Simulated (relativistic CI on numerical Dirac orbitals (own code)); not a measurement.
**Ac60+: sensitivity of the levels to the model**

Base calculation: Dirac-Coulomb-Breit CI, KLI orbitals optimised for each configuration, model QED, unscaled Slater integrals.

Configurations in the expansion (outside the closed core [Ar]): 3d10 4s, 3d10 4p, 3d10 4d, 3d10 4f, 3d10 5s, 3d10 5p, 3d10 5d, 3d10 5f, 3d10 5g, 3d9 4p2, 3d10 6s, 3d9 4s2, 3d8 4s 4p2, 3d10 6p, 3d9 4p 4d, 3d10 6d, 3d10 6f, 3d9 4p 4f, 3d9 4s 4p, 3d8 4s 4d2, 3d9 4d2, 3d10 7s, 3d9 4d 4f, 3d8 4s 4f2, 3d9 4s 4d, 3d9 4f2, 3d10 8s, 3d9 4s 4f, 3d8 4s2 4p, 3d9 4s 5s, 3d8 4s2 4d, 3d9 4s 5p, 3d8 4s2 4f, 3d9 4s 5d, 3d8 4s 4p 4d, 3d9 4s 5f. Levels of other configurations are missing.

The lowest level and the first level of each name with at least 55 % of one term (blank where a level has no safe partner in the second run):

```csv
Level,Base (eV),Shift (eV)
3d10 4s 2S_1/2,0.00,0.00
3d10 4p 2P°_1/2,139.57,+2.79
3d10 4p 2P°_3/2,409.80,+2.65
3d10 4d 2D_3/2,611.41,+3.29
3d10 4d 2D_5/2,667.50,+3.16
3d10 4f 2F°_5/2,879.69,+3.28
3d10 4f 2F°_7/2,896.07,+3.22
3d10 5s 2S_1/2,1661.10,+1.67
3d10 5p 2P°_1/2,1728.56,+2.99
3d10 5p 2P°_3/2,1857.00,+2.91
3d10 5d 2D_3/2,1954.15,+3.22
3d10 5d 2D_5/2,1981.63,+3.16
3d10 5f 2F°_5/2,2076.56,+3.22
3d10 5f 2F°_7/2,2085.75,+3.19
```

At this charge energies of transitions that change n are usually good to better than 1 %, and those within a shell (Δn = 0) to a few per cent.

(1) One thing was changed in a second run, which moved the levels as shown. Which?
A. QED terms removed
B. configuration mixing switched off
C. Breit term removed

Answers

(1) A. QED terms removed. QED shifts follow the density of s (and p1/2) electrons at the nucleus, so configurations move by their count of such electrons; where none moves, the smaller shifts of p3/2 electrons and of j = l + 1/2 against j = l − 1/2 set the pattern.

LS names give the leading component of a level, which can be under half, so a name can repeat, a term be missing and a line seem to break the LS rules.

Time and hardware: of two timed runs behind this, the shorter took 3.3 s of wall time and the longer 5.4 s, on one thread (processor not recorded).
